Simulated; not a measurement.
Breaking the Bi1–H2 bond in BiClH2 (SMILES [Cl][BiH2]) (multiplicity 1 held, fragments rigid). Energies count from the point at 1.802 Å.
Geometry at that point (charge 0, multiplicity 1):
```tsv
atom	x (Å)	y (Å)	z (Å)
Bi	-0.2674	-0.2143	0.2276
H	-1.6569	0.3555	-0.7689
H	-0.1066	-1.6562	-0.8418
Cl	1.4091	1.1227	-1.0164
```

R- and RO- levels are restricted; in cc, def2 and unpolarised 6-31G sets they are followed outwards from rest. Active spaces are followed from a long bond inwards. Levels need not reach the same state.

Frozen-core correlation. Filled d and f shells under p-block atoms count as core.

Programs: an electronic-structure code (Gaussian basis) for Hartree–Fock, density functionals and correlated methods.  In def2 rows elements past Kr take small-core potentials, without spin–orbit coupling.

R-PBE/def2-TZVPP gives 88.53 kcal/mol for the energy at R = 5.767 Å.

Q: Where do these levels fall relative to PBE: R-r2SCAN/def2-TZVPP, R-wB97X-V/def2-TZVPP, R-MP2/def2-TZVPP, R-CCSD(T)/def2-TZVPP, SC-NEVPT2 on CASSCF(2,2)/def2-TZVPP, FIC-MRCISD+Q on CASSCF(2,2)/def2-TZVPP.

A: R-r2SCAN/def2-TZVPP 8.00; R-wB97X-V/def2-TZVPP 45.22; R-MP2/def2-TZVPP -11.82; R-CCSD(T)/def2-TZVPP -39.75; SC-NEVPT2 on CASSCF(2,2)/def2-TZVPP -30.50; FIC-MRCISD+Q on CASSCF(2,2)/def2-TZVPP -27.56 kcal/mol. 2 of 6 lie above PBE; the widest gap is to R-wB97X-V/def2-TZVPP. With the bond stretched this far, restricted CCSD(T) breaks down and falls below both multireference levels: its value is a failure of the method, not the bond's true energy.

Doubts at one or more of the structures used: a restricted determinant that unrestricted orbitals would lower (R-PBE/def2-TZVPP, R-r2SCAN/def2-TZVPP, R-wB97X-V/def2-TZVPP, R-MP2/def2-TZVPP, R-CCSD(T)/def2-TZVPP); other coupled-cluster roots lie near (R-CCSD(T)/def2-TZVPP); T1 above 0.05 (R-CCSD(T)/def2-TZVPP).

The program is a quantum-chemistry and plane-wave code.
